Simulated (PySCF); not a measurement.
# Unknowns

Relativity neglected, no solvent model, one computed conformer, one averaged value for each set of equivalent atoms. Structure optimised with GFN2-xTB; GIAO PBE0/pcSseg-1 shieldings; PySCF.

Referencing at the same level of theory: TMS for ¹H (31.72 ppm), ¹³C (186.93 ppm). Splittings of carbon signals by F and P are missing where no couplings were computed. Where no couplings were computed, multiplicities follow the n + 1 count of equivalent neighbours, and m marks all less simple cases (inequivalent or close neighbours, rings, F or P nearby). Shifts are as computed. Against solution values, carbons near 30 ppm lie about +3 ppm off and those near 130 ppm about +5 ppm. Of 1211 compounds with measured shifts, 218 miss one by over three times the rms of a fit or turn the order of signals round; such compounds aren't used in these exercises. OH and NH positions are gas-phase values without hydrogen bonding to other molecules.

Problem. C$_{8}$H$_{7}$FO$_{2}$. ¹H NMR (500 MHz, computed): δ 8.01 (m, 1H), 7.73 (m, 1H), 7.71 (m, 1H), 7.56 (d, 1H), 4.03 (s, 3H). ¹³C{¹H} NMR (computed): δ 167.0 (C), 166.4 (C), 135.2 (CH), 131.9 (CH), 130.6 (C), 130.4 (CH), 117.9 (CH), 56.3 (CH3). Identify the compound.

Solution. `InChI=1S/C8H7FO2/c1-11-7-4-2-3-6(5-7)8(9)10/h2-5H,1H3`. The formula gives 5 degrees of unsaturation (1 ring in the answer). 8 carbon signals for 8 carbons: no two carbons are equivalent. Carbon types of the structure: 3 × C, 4 × CH, 1 × CH3, which accounts for all hydrogens. δC 167.0: aromatic carbon bearing oxygen; σ withdrawal by the attached heteroatom moves it downfield of the ring CH carbons. δC 166.4: carbonyl carbon. δC 135.2, 131.9, 130.4, 117.9: aromatic CH. δC 130.6: substituted aromatic carbon.

The shifts were computed for this structure.

Problem. C$_{7}$H$_{13}$N. ¹H NMR (300 MHz, computed): δ 2.95 (d, 2H), 2.12 (m, 2H), 1.95 (m, 1H), 1.71 (m, 2H), 1.67 (m, 2H), 0.95 (m, 1H), 0.86 (m, 1H), 0.48 (br s, 2H). ¹³C{¹H} NMR (computed): δ 61.4 (CH), 46.4 (CH2), 41.7 (CH), 36.8 (CH2), 30.9 (CH2). Give a structure.

Solution. SMILES [C@@H]12[C@H](CN)[C@@H](CC1)C2. The formula gives 2 degrees of unsaturation (2 rings in the answer). 5 carbon signals for 7 carbons: some carbons are equivalent by symmetry or fast rotation. Carbon types of the structure: 3 × CH, 4 × CH2, leaving 2 H on heteroatoms. δC 61.4, 41.7: sp3 CH in a ring. δC 46.4: sp3 CH2 bonded to N; the inductive effect lowers its shielding. δH 2.95: hydrogen on an sp3 CH2 bonded to N; its carbon carries N, which withdraws density. δH 1.95, 1.71, 1.67, 0.86: hydrogen on an sp3 CH2 in a ring; far from electronegative atoms and π systems.

The data come from this structure; uniqueness wasn't tested.

Problem. C$_{7}$H$_{9}$N$_{3}$Si. ¹H NMR (300 MHz, computed): δ 8.19 (m, 1H), 7.85 (d, 1H), 7.48 (d, 1H), 4.63 (s, 3H), 3.41 (s, 3H). ¹³C{¹H} NMR (computed): δ 146.8, 141.3, 135.5, 129.4, 119.8, 117.0, 17.2. Give a structure.

Solution. SMILES N1=NC=C2C=CC([SiH3])=C(C)N21. The formula gives 6 degrees of unsaturation (2 rings in the answer). 7 carbon signals for 7 carbons: no two carbons are equivalent. Carbon types of the structure: 3 × C, 3 × CH, 1 × CH3, leaving 3 H on heteroatoms. δC 146.8: substituted aromatic carbon next to a ring nitrogen. δC 141.3: ring-fusion aromatic carbon. δC 135.5, 119.8: aromatic CH. δC 117.0: substituted aromatic carbon.

The shifts were computed for this structure.

Run times: 3 timed runs behind this (PBE0/pcSseg-1 NMR shielding; inputs of 18 to 21 atoms) took 47 s to 3.1 min of wall time each, on one thread of Intel Xeon Platinum 8488C (where recorded). Some hosts were shared with other jobs.
